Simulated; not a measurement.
All-electron atom: Br24+ in [He] 2s2 2p5 3s1 3d1 (not the ground configuration). All-electron calculation, non-relativistic Kohn-Sham, XLYP, spin-polarised, spherical densities, point nucleus; open shells are filled with parallel spins first. Program: a radial shooting solver on a logarithmic mesh with Libxc functionals.

Local quantities along the radius. ELF = 1/(1 + alpha^2) is the electron localisation function; alpha = (tau - tau_W)/tau_unif compares the Pauli kinetic energy density with that of the uniform gas (summed over spins).

r (bohr)    ELF    alpha
0.003104  1.000  0.01479
0.003883  1.000  0.01592
0.004819  1.000  0.01740
0.006029  1.000  0.01953
0.007483  1.000  0.02244
0.009362  0.999  0.02688
0.01162   0.999  0.03343
0.01454   0.998  0.04434
0.01819   0.996  0.06317
0.02257   0.991  0.09646
0.02824   0.973   0.1652
0.03505   0.914   0.3067
0.04384   0.718   0.6265
0.05441   0.413    1.193
0.06808   0.254    1.712
0.08449   0.321    1.454
0.1057    0.577   0.8560
0.1312    0.778   0.5348
0.1641    0.836   0.4435
0.2037    0.757   0.5661
0.2548    0.424    1.165
0.3163    0.191    2.059
0.3957    0.298    1.536
0.4911    0.504   0.9924
0.6144    0.465    1.074
0.7625    0.193    2.043
0.954     0.019    7.125
1.184     0.001    44.41

On this mesh the ELF has minima near r = 0.068, 0.32 bohr, which separate the shells, and maxima near 0.16 (0.84), 0.55 (0.52).

The run behind this took 0.11 s of wall time on one thread of Intel Xeon Platinum 8375C. The host was shared with other jobs.
